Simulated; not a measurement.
Reactions of ClH$_{7}$N$_{2}$SSi$_{2}$, SMILES `N[SiH2]S[SiH](N)Cl`.

Program: an electronic-structure code. Geometries: PBE0-D4/def2-TZVP. ΔE: electronic, gas phase. CBS: MP2 limit from def2 TZ/QZ plus the TZ coupled-cluster correction, frozen cores. This one scheme is used for every species. For Ge outer-core shells are correlated without core-valence functions, which leaves a few kJ/mol of doubt a bond. Scalar relativity is left out up to krypton. Each species was taken in one conformer, which may not be the lowest.

Q: Order these by ΔE at CCSD(T)/CBS, lowest first. (Best estimate.)
A. `N[SiH2]S[SiH](N)Cl` + H₂O → `N[SiH2]S[SiH](N)O` + HCl
B. `N[SiH2]S[SiH](N)Cl` + CH₃OH → `CO[SiH](N)Cl` + `N[SiH2]S`
C. `N[SiH2]S[SiH](N)Cl` + H–F → `N[SiH2]S[SiH](N)F` + HCl
D. `N[SiH2]S[SiH](N)Cl` + `OCF` → `N[Si@@H](Cl)[C@H](O)F` + `N[SiH2]S`
E. `N[SiH2]S[SiH](N)Cl` + `[NH2][GeH3]` → `N[SiH2][GeH2][NH2]` + `N[SiH](S)Cl`
F. `N[SiH2]S[SiH](N)Cl` + CH₃NH₂ → `CN[SiH2]N` + `N[SiH](S)Cl`
G. `N[SiH2]S[SiH](N)Cl` → `N[Si]Cl` + `N[SiH2]S`
H. `N[SiH2]S[SiH](N)Cl` + H–F → `N[SiH](F)Cl` + `N[SiH2]S`

A: H (-69.4 kJ/mol), C (-41.5 kJ/mol), B (-32.4 kJ/mol), A (-7.7 kJ/mol), F (+15.0 kJ/mol), E (+71.3 kJ/mol), D (+103.9 kJ/mol), G (+205.1 kJ/mol).

Largest T1 diagnostic: 0.013, for `N[Si]Cl`.

Wall-clock times of runs on species here: PBE0-D4/def2-TZVP vibrational analysis (13 runs), 0.8 s to 2.7 min each. They ran on 2 to 4 threads of various AMD EPYC and Arm Neoverse processors (where recorded). Some shared hosts; development build.
